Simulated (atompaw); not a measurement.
# Building the PAW (atompaw) potential for iodine (I) (PBE, scalar-relativistic).

I (Z = 53), PAW, made with atompaw 4.2.0.5 (PBE, scalar-relativistic). Core [Kr], reference 4d10 5s1.75 5p5.25. Waves: 5s (bound): rc 1.45 bohr; 5s channel at -0.85 Ry: rc 1.85 bohr; 5p (bound): rc 1.85 bohr; 5p channel at 3.65 Ry: rc 1.85 bohr; 4d (bound): rc 1.85 bohr; 4d channel at -0.8 Ry: rc 1.60 bohr. Local part: vpsmatchnc scheme with l = 3 at 0 Ry, radius 1.80 bohr. Core correction: smooth core density matched at 1.65 bohr. Augmentation charge: sinc compensation charge, radius 1.60 bohr; PAW radius 1.85 bohr; waves and projectors: custom polynom vanderbiltortho.

All-electron outer shells of the reference configuration (PBE, scalar-relativistic, ld1.x):

| shell | level (eV) | outermost node (bohr) | outermost maximum (bohr) |
| --- | --- | --- | --- |
| 4s | -180.94 | 0.37 | 0.68 |
| 4p | -127.92 | 0.37 | 0.72 |
| 4d | -50.61 | 0.35 | 0.78 |
| 5s | -17.59 | 0.88 | 1.70 |
| 5p | -7.22 | 0.96 | 2.02 |

**Question.** Does this generation succeed?

**Answer.** No. atompaw 4.2.0.5 stopped with "atompaw: The overlap operator has at least one negative eigenvalue!": the overlap operator built from these waves and projectors is not positive definite.

Time and hardware: the atompaw run behind this lasted 2.2 s of wall time on one thread (processor not recorded).
